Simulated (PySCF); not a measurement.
NMR problem set

- GIAO PBE0/pcSseg-1 shieldings
- structure optimised with GFN2-xTB
- program: PySCF 2.14.0 with density-fitted response routines
- no relativistic terms, single conformer, in vacuum, rapidly exchanging positions averaged

Scale: 1H (σref 31.72), 13C (σref 186.93) vs TMS (reference shieldings calculated alike). Splittings of carbon signals by F and P are missing where no couplings were computed. Where no couplings were computed, multiplicities follow the n + 1 count of equivalent neighbours, and m marks all less simple cases (inequivalent or close neighbours, rings, F or P nearby). Shifts are as computed. Against solution values, carbons near 30 ppm lie about +3 ppm off and those near 130 ppm about +5 ppm; carbons on Cl a further +6 ppm. Of 1211 compounds with measured shifts, 218 miss one by over three times the rms of a fit or turn the order of signals round; such compounds aren't used in these exercises. Carbons bonded to Cl come out too deshielded.

**Question.** C6H3ClN2. 1H NMR (600 MHz, computed): δ 9.58 (s, 1H), 9.45 (s, 1H), 3.53 (s, 1H). 13C{1H} NMR (computed): δ 156.7 (CH), 154.9 (CH), 152.0 (C), 125.2 (C), 103.3 (CH), 81.2 (C). What is it?

**Answer.** `C#Cc1cnncc1Cl`. The formula gives 6 degrees of unsaturation (1 ring in the answer). 6 carbon signals for 6 carbons: no two carbons are equivalent. Carbon types of the structure: 3 × C, 3 × CH, which accounts for all hydrogens. δC 156.7, 154.9: aromatic CH next to a ring nitrogen; the adjacent pyridine-type nitrogen withdraws density from it. δC 103.3: terminal alkyne carbon; the triple bond shields along its axis, which puts it between sp3 and sp2 carbons. δC 81.2: alkyne carbon; sp carbons lie upfield of alkene carbons because the cylindrical π system leaves one tensor component strongly shielded. δH 9.58, 9.45: hydrogen on an aromatic CH next to a ring nitrogen; ring current plus the neighbouring ring nitrogen.

The data come from this structure; uniqueness wasn't tested.

**Question.** C6H3FO2. 1H NMR (600 MHz, computed): δ 4.83 (s, 2H), 3.77 (s, 1H). 13C{1H} NMR (computed): δ 168.3 (C), 166.5 (C), 125.2 (C), 107.8 (CH), 75.2 (C), 69.9 (CH2). What is it?

**Answer.** `C#CC1=C(F)C(=O)OC1`. Rings plus π bonds: 5 (1 ring in the answer). 6 carbon signals for 6 carbons: no two carbons are equivalent. Carbon types of the structure: 4 × C, 1 × CH, 1 × CH2, which accounts for all hydrogens. δC 168.3: ester carbonyl carbon; lone-pair donation from the attached heteroatom keeps it upfield of a ketone carbonyl. δC 107.8: terminal alkyne carbon. δC 75.2: alkyne carbon; the triple bond shields along its axis, which puts it between sp3 and sp2 carbons. δC 69.9: allylic sp3 CH2 bonded to O; the inductive effect lowers its shielding.

This is the structure that produced the data.

Of two timed runs behind this (PBE0/pcSseg-1 NMR shielding; inputs of 12 atoms), the shorter took 15 s of wall time and the longer 31 s, on one thread of Intel Xeon 6975P-C (where recorded). Some hosts were shared with other jobs.
